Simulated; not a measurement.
Reaction (cleavage of the Si–Al bond): `F[CH2][AlH][SiH3]` + `C=C(N)Br` → `C=C(Br)N[SiH3]` + `F[CH2][AlH2]`

Computed with an electronic-structure code on PBE0-D4/def2-TZVP structures; ΔE is electronic, products minus reactants. CBS: MP2 limit from def2 TZ/QZ plus the TZ coupled-cluster correction, frozen cores. Functionals use def2-TZVPP. B3LYP here is the variant with VWN-RPA as its local correlation; programs differ in this. For Br outer-core shells are correlated without core-valence functions, which leaves a few kJ/mol of doubt a bond. Scalar relativity is left out up to krypton. Each species was taken in one conformer, which may not be the lowest.

Problem. Is it downhill or uphill in electronic energy at CCSD(T)/CBS, and by how much? (Estimate.)

Solution. Computed: Downhill: ΔE = -42.2 kJ/mol.

Problem. What do these levels give: B3LYP-D4, B2PLYP, PBE, r2SCAN, MP2/def2-TZVPP, HF/def2-QZVPP? (Estimate.)

Solution. The program gave: B3LYP-D4 -41.5, B2PLYP -42.3, PBE -17.2, r2SCAN -32.2, MP2/def2-TZVPP -51.8, HF/def2-QZVPP -51.7 kJ/mol.

Largest T1 diagnostic among the species: 0.012.

From PBE to PBE0 (25 % exact exchange), in def2-TZVPP and without D4, ΔE moves by −5.9 kJ/mol. The D4 term adds −6.2 kJ/mol with B3LYP and −3.3 kJ/mol with PBE0; it sums over pairs of atoms, weighted by their polarisabilities, and B3LYP, whose exchange is more repulsive, gets the larger term.

Wall-clock times of runs on species here (7 to 11 atoms): PBE0-D4/def2-TZVPP single point (4 runs), 1.6 to 4.9 s each on 2 to 4 threads; PBE0-D4/def2-TZVP vibrational analysis (3 runs), 45 s to 2.8 min each on 2 threads. The processor was Arm Neoverse V1. The hosts were shared, and the program was a development build.
